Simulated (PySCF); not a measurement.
Ionisation energy of Lr⁹⁹⁺ by level of theory

Lr⁹⁹⁺ [He] 2s2 → Lr¹⁰⁰⁺ [He] 2s1 [2s1/2^1, M_J = 1/2], as a difference of total energies. All numbers are calculated (PySCF 2.14, the two-component X2C-1e Hamiltonian, in an even-tempered Gaussian basis (16 s from 110 bohr⁻², ratio 2.4; 14 p from 150 bohr⁻², ratio 2.4; 5 d from 460 bohr⁻², ratio 2.6; 4 f from 690 bohr⁻², ratio 2.6)). Correlated levels: nothing frozen; the 26 highest virtual spinors dropped. "Screened" scales the spin-orbit matrix elements by Boettger's factors to mimic the two-electron term; Breit and QED terms are absent.

| method | ionisation energy (eV) |
| --- | --- |
| GMP2 (spin-free) | 43255.7 |
| GHF (screened spin-orbit) | 43252.3 |
| GMP2 (screened spin-orbit) | 43259.5 |

How much does correlation contribute at GMP2 (screened spin-orbit)?

43259.5 − (43252.3) = 7.2 eV, measured against GHF (screened spin-orbit).

For this ion Breit and QED terms and the two-electron picture change, all absent here, outweigh the correlation shift from GHF to GMP2.

For comparison: 43200 ± 500 eV (theoretical estimate listed by NIST; NIST Atomic Spectra Database, ionization energies).
